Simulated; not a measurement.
Basis sets compared for Au(pzH)F (C3H4AuFN2). Charge 0, multiplicity 1. Geometry PBE-D4/def2-SVP. The program on 4 threads of Intel Xeon on a shared host; times are rough, and most runs start from earlier orbitals.

```csv
atom,x (Å),y (Å),z (Å)
Au1,0.077,0.464,-2.568
N2,-0.020,0.169,-0.589
C3,-0.597,0.899,0.387
C4,-0.398,0.280,1.639
C5,0.337,-0.872,1.366
N6,0.540,-0.897,0.023
H7,-1.122,1.826,0.131
H8,-0.744,0.627,2.617
H9,0.725,-1.664,2.015
H10,1.036,-1.587,-0.545
F11,0.166,0.754,-4.476
```

In the def2 sets Au takes a core potential; there is no spin–orbit coupling.

Binding counts from free atoms (Au doublet, N quartet, C triplet, H doublet, F doublet) in the same basis, without a counterpoise term.

| level | functions | energy (Eh) | HOMO (eV) | LUMO (eV) | binding per atom (eV) | wall time |
| --- | --- | --- | --- | --- | --- | --- |
| PBE-D4/def2-SVP | 136 | -461.2686 | -5.43 | -2.01 | 4.47 | 2.8 s |
| PBE-D4/def2-TZVP | 250 | -461.6494 | -5.69 | -2.14 | 4.41 | 4.6 s |
| PBE0-D4/def2-SVP | 136 | -461.2203 | -6.93 | -1.16 | 4.29 | 3.7 s |
| PBE0-D4/def2-TZVP (with forces) | 250 | -461.5990 | -7.13 | -1.25 | 4.24 | 9.5 s |
| r2SCAN0-D4/def2-TZVP | 250 | -461.7383 | -7.33 | -1.19 | 4.08 | 10 s |

(1) Estimate the rows for PBE-D4/def2-TZVPD, PBE0-D4/def2-TZVPD, r2SCAN0-D4/def2-TZVPD.

## Answers

(1) 
```json
{"level": "PBE-D4/def2-TZVPD", "functions": "304", "energy (Eh)": "-461.6538", "HOMO (eV)": "-5.76", "LUMO (eV)": "-2.19", "binding per atom (eV)": "4.42", "wall time": "7 s"}
{"level": "PBE0-D4/def2-TZVPD", "functions": "304", "energy (Eh)": "-461.6029", "HOMO (eV)": "-7.18", "LUMO (eV)": "-1.30", "binding per atom (eV)": "4.24", "wall time": "11 s"}
{"level": "r2SCAN0-D4/def2-TZVPD", "functions": "304", "energy (Eh)": "-461.7418", "HOMO (eV)": "-7.37", "LUMO (eV)": "-1.22", "binding per atom (eV)": "4.09", "wall time": "14 s"}
```
